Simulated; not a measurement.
Compare A (`C/C(F)=C1\O[SiH2]1`) with its isomer B (`FCOC1=C[SiH2]1`).

Gas-phase electronic energies from the program, PBE0-D4/def2-TZVP geometries. CCSD(T)/CBS is the MP2 limit (def2-TZVPP, def2-QZVPP) plus CCSD(T) − MP2 in def2-TZVPP, frozen cores. Functionals use def2-TZVPP. B3LYP here is the variant with VWN-RPA as its local correlation; programs differ in this. Each species was taken in one conformer, which may not be the lowest.

Q: Which is lower in electronic energy at CCSD(T)/CBS, and by how much? (An estimate is asked.)

A: the program gave: A, by 21.9 kcal/mol.

Q: Give E(B) − E(A) in kcal/mol with ωB97M-V, CCSD/def2-TZVPP, B3LYP-D4, HF/def2-TZVPP, PBE-D4, r2SCAN-D4, B2PLYP. (An estimate is asked.)

A: The calculation gave: ωB97M-V 21.4, CCSD/def2-TZVPP 20.8, B3LYP-D4 22.6, HF/def2-TZVPP 17.8, PBE-D4 22.4, r2SCAN-D4 22.9, B2PLYP 22.3. None reverses the order clearly.

Largest T1 diagnostic: 0.014.

From PBE to PBE0 (25 % exact exchange), in def2-TZVPP and without D4, E(B) − E(A) moves by −1.6 kcal/mol. In def2-TZVPP, CCSD(T) changes the Hartree–Fock value by +3.4 kcal/mol (the triples alone add +0.3 kcal/mol) and MP2 changes it by +3.9 kcal/mol.

Wall times of runs on species here (11 atoms): PBE-D4/def2-TZVPP single point (2 runs), 2.2 to 2.7 s each; CCSD(T)/def2-TZVPP single point (2 runs), 3.3 to 3.9 min each. They ran on 4 threads of Arm Neoverse V1 or Arm Neoverse V2. The hosts were shared, so the times are rough. The program was a development build.
